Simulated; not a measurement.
Results of a calculation; reference values are marked as such.
Po2+, 82 electrons, occupied as [Hg] 6p2.

Level of theory: scalar-relativistic Kohn-Sham, PBEsol, spin-polarised, spherical densities, finite nucleus; open shells are filled with parallel spins first (spin-orbit coupling, left out, can overturn this in heavy ions); Fermi nuclear charge, rms radius 5.5628 fm (a radial shooting solver on a logarithmic mesh with Libxc functionals).

Energy parts (hartree):
part                       energy
total                 -22178.6995
kinetic                25224.4041
electron-nucleus      -55438.6160
Hartree                 8431.9144
exchange-correlation    -396.4020

Orbitals (lengths in bohr, moments of r in powers of bohr; r(max) is where P^2 peaks):
orbital  occ.  eigenvalue (hartree)    r(max)      <r^2>
1s up       1             -3424.949  0.009484  0.0003358
1s down     1             -3424.947  0.009484  0.0003358
2s up       1             -618.7744   0.05527   0.005077
2s down     1             -618.7738   0.05527   0.005077
2p up       3             -528.2249   0.04623   0.004360
2p down     3             -528.2239   0.04623   0.004360
3s up       1             -150.6880    0.1559    0.03260
3s down     1             -150.6871    0.1559    0.03260
3p up       3             -124.8954    0.1565    0.03397
3p down     3             -124.8944    0.1565    0.03397
3d up       5             -99.31449    0.1275    0.02815
3d down     5             -99.31362    0.1275    0.02815
4s up       1             -35.54800    0.3497     0.1546
4s down     1             -35.54659    0.3497     0.1546
4p up       3             -27.09387    0.3697     0.1777
4p down     3             -27.09236    0.3697     0.1777
4d up       5             -17.53598    0.3749     0.1980
4d down     5             -17.53428    0.3749     0.1980
4f up       7              -7.04127    0.3344     0.2190
4f down     7              -7.03936    0.3344     0.2190
5s up       1              -6.98737    0.7528     0.7330
5s down     1              -6.98344    0.7529     0.7329
5p up       3              -4.57622    0.8391     0.9544
5p down     3              -4.57211    0.8392     0.9527
5d up       5              -1.89482    0.9975      1.582
5d down     5              -1.88362    0.9966      1.557
6s up       1              -1.27330     1.768      4.374
6s down     1              -1.21972     1.748      4.299
6p up       2              -0.80571     2.175      6.803
6p down     0              -0.74188     2.155      6.872
6d up       0              -0.36283     3.252      16.28
7s up       0              -0.39573     4.202      22.43

The highest occupied level is 6p up at -21.924 eV. The density falls to 0.001 e/bohr^3 at r = 4.00 bohr. The spin density at the nucleus is -17.72 e/bohr^3 (1s -0.91, 2s 0.29, 3s 0.26, 4s 0.06, 5s 0.64, 6s -18.06). Summed over all electrons, <r^2> = 52.17 bohr^2, which gives a Langevin (diamagnetic) susceptibility term of -41.3 x 10^-6 cm^3/mol. For comparison, the ionisation energy in NIST's Atomic Spectra Database is 27 eV (semi-empirical). In exact Kohn-Sham theory the highest level is minus the ionisation energy, but local and semilocal functionals leave it too shallow, through self-interaction and a potential that decays too fast; potentials with the right tail come closer. The electron density at the nucleus is 3.483e+06 e/bohr^3 (large components only).

Timing: the calculation behind this took 0.31 s (wall time) on one thread of Arm Neoverse V2. The host was shared with other jobs.
